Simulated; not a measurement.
```yaml
crystal:
  periodic: [false, false, false]
  atoms:
    - {symbol: C, position_ang: [-0.784105, 1.136661, 0.254284]}
    - {symbol: C, position_ang: [-0.164608, -0.100629, 0.572304]}
    - {symbol: Si, position_ang: [0.656510, -0.955185, -0.717321]}
    - {symbol: F, position_ang: [-0.087892, -1.270124, -1.785566]}
    - {symbol: H, position_ang: [-1.470871, 1.250313, -0.496957]}
    - {symbol: H, position_ang: [-1.175501, 1.480070, 0.943814]}
    - {symbol: H, position_ang: [0.137581, 1.815495, 0.074167]}
    - {symbol: H, position_ang: [0.335344, -0.007354, 1.414026]}
    - {symbol: H, position_ang: [-0.928187, -0.867518, 0.955185]}
    - {symbol: H, position_ang: [2.158288, -0.183578, -1.163310]}
    - {symbol: H, position_ang: [1.322829, -2.270669, -0.201601]}
basis:
  gaussian: {orbitals: def2-SVPD}
hamiltonian: {xc: {name: LC-wPBE}}
accuracy: high
relax: {f_tol: 0.0001, max_steps: 3}
```

```sh
$ dft run in.yaml --threads 2 --pin off --events-out ev --progress --plain --max-ram 32768MiB --backend cpu
```

Problem. How does the program answer? (Estimate.)

Solution. The program gave: No converged result was reached.
```
Functional definition: LC-wPBE
3039 factors; integrals over basis functions are off by at most 2.2e-9 eV
803 factors; integrals over basis functions are off by at most 8.9e-10 eV
mean field evaluation 1: about -12763.7907 eV, gradient 4.6e1 eV
mean field evaluation 2: about -12765.5849 eV, gradient 3.7e1 eV
mean field evaluation 4: about -12767.8814 eV, gradient 1.7e0 eV
mean field evaluation 8: about -12767.8882 eV, gradient 5.0e-2 eV
mean field evaluation 16: about -12767.8882 eV, gradient 1.1e-5 eV
mean field -12767.88823661 eV, -469.2112383101 hartree, gradient 3.5e-8 eV, S^2 0.000000; 0 other end points of the search recorded, 0 dependent functions left out
reference -12767.88823661 eV, -469.2112383101 hartree; 21, 21 occupied and 122, 122 virtual orbitals, 3039 factors
relax step   1: F+E_penalty+E_count = -12767.88823661 eV  Δ(F+E_penalty+E_count) = +0.000e0 eV  max|allowed force component| = 1.755e1 eV/Å  Δτ_max = 0.0000 Å  (31 SCF iters, accepted)
3044 factors; integrals over basis functions are off by at most 3.6e-9 eV
804 factors; integrals over basis functions are off by at most 1.2e-9 eV
mean field -12772.51843356 eV, -469.3813949094 hartree, gradient 5.4e-8 eV, S^2 0.000000; 0 other end points of the search recorded, 0 dependent functions left out
reference -12772.51843356 eV, -469.3813949094 hartree; 21, 21 occupied and 122, 122 virtual orbitals, 3044 factors
relax step   2: F+E_penalty+E_count = -12772.51843356 eV  Δ(F+E_penalty+E_count) = -4.630e0 eV  max|allowed force component| = 7.637e0 eV/Å  Δτ_max = 0.1947 Å  (38 SCF iters, accepted)
3050 factors; integrals over basis functions are off by at most 3.1e-9 eV
804 factors; integrals over basis functions are off by at most 1.5e-9 eV
mean field -12773.46437852 eV, -469.4161577454 hartree, gradient 2.4e-8 eV, S^2 0.000000; 0 other end points of the search recorded, 0 dependent functions left out
reference -12773.46437852 eV, -469.4161577454 hartree; 21, 21 occupied and 122, 122 virtual orbitals, 3050 factors
relax step   3: F+E_penalty+E_count = -12773.46437852 eV  Δ(F+E_penalty+E_count) = -9.459e-1 eV  max|allowed force component| = 2.226e0 eV/Å  Δτ_max = 0.1041 Å  (38 SCF iters, accepted)
Error: geometry relaxation did not converge after 3 steps: max|allowed force component| = 2.23e0 eV/Å (threshold 1.0e-4). Raise `relax.max_steps` over both its present limit and 3, loosen `relax.f_tol`, or start from a geometry closer to equilibrium. Where this run's directory can be resumed (`checkpoint.write`), a resume goes on for up to `relax.max_steps` more
```

The run that failed lasted 31 s of wall time on 2 threads of AMD EPYC 7R13. The host was shared with other jobs. The program was a development build.
